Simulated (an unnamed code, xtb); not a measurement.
**Relative energy of two isomers of C3H6GeO3**

We compare X, `C[C](=O)[GeH2][C](=O)O`, a singlet, with Y, `O=[CH][GeH]1[O]CC[O]1`, a singlet. Both are isolated molecules in the gas phase, relaxed with PBE0-D3(BJ)/def2-SVP, each in the lowest conformer that the search found.

Quicker runs give these differences E(Y) − E(X): GFN2-xTB −50.4 kJ/mol; HF/STO-3G −111.5 kJ/mol (at GFN2-xTB geometries); r2SCAN-D4/def2-SVP +24.5 kJ/mol (at GFN2-xTB geometries).

Task: Estimate E(Y) − E(X) at the level CCSD(T)/def2-SVP + ΔMP2/def2-TZVPP.

Result: Not settled: CCSD(T)/def2-SVP + ΔMP2/def2-TZVPP gives E(Y) − E(X) = −11.9 kJ/mol, but this leans on the basis-set step: CCSD(T) alone gives +11.0 kJ/mol.

Level by level:

```csv
level,geometry,E(Y) − E(X) (kJ/mol),departure from the last row (kJ/mol),"job, with rough time for the two"
GFN2-xTB,GFN2-xTB,−50.4,−38.6,optimisation
HF/STO-3G,GFN2-xTB,−111.5,−99.6,"single point, 0.56 s"
r2SCAN-D4/def2-SVP,GFN2-xTB,+24.5,+36.3,"single point, 4.7 s"
PBE0-D3(BJ)/def2-SVP,PBE0-D3(BJ)/def2-SVP,+17.5,+29.4,"optimisation, 1.7 min"
HF/def2-SVP,PBE0-D3(BJ)/def2-SVP,−0.6,+11.3,part of the CCSD(T) run
MP2/def2-SVP,PBE0-D3(BJ)/def2-SVP,+9.8,+21.7,part of the CCSD(T) run
CCSD(T)/def2-SVP,PBE0-D3(BJ)/def2-SVP,+11.0,+22.9,single point
CCSD(T)/def2-SVP + ΔMP2/def2-TZVPP,PBE0-D3(BJ)/def2-SVP,−11.9,,"single point, 2.2 min"
```

As drawn, Y has 2 Ge–O, 1 C–O, 2 C–H in place of 1 C=O, 1 C–Ge, 1 Ge–H, 1 O–H. Structure X has no ring, Y a 5-membered ring.

r2SCAN-D4/def2-SVP, PBE0-D3(BJ)/def2-SVP, MP2/def2-SVP, CCSD(T)/def2-SVP put the two in the other order. HF/def2-SVP finds them nearly level. The largest departure from CCSD(T)/def2-SVP + ΔMP2/def2-TZVPP is that of HF/STO-3G, 99.6 kJ/mol. The last row adds to CCSD(T) the change of the MP2 difference between the two basis sets, here −22.9 kJ/mol, a large step that makes the value less sure.

With thermal terms from frequencies at re-optimised GFN2-xTB minima (ideal gas, soft modes damped towards free rotors, one conformer each, 298.15 K, 1 atm): on the last row, ΔE + ΔZPE = −2.1, ΔH = −4.9, ΔG = +1.1 kJ/mol.

The correlated steps freeze 15 core orbitals; the filled d shell of Ge is correlated, in a basis made for valence electrons. Codes used: unnamed code, xtb 6.7.1; the last row on 4 threads of Arm Neoverse V1 on a shared host.

Wall times with 13 atoms in the input: unnamed code (10 runs), 0.28 to 55 s each. They ran on 4 threads of Arm Neoverse V1. Each time covers all that its run computed. The machines were shared, and the unnamed code was a development build.
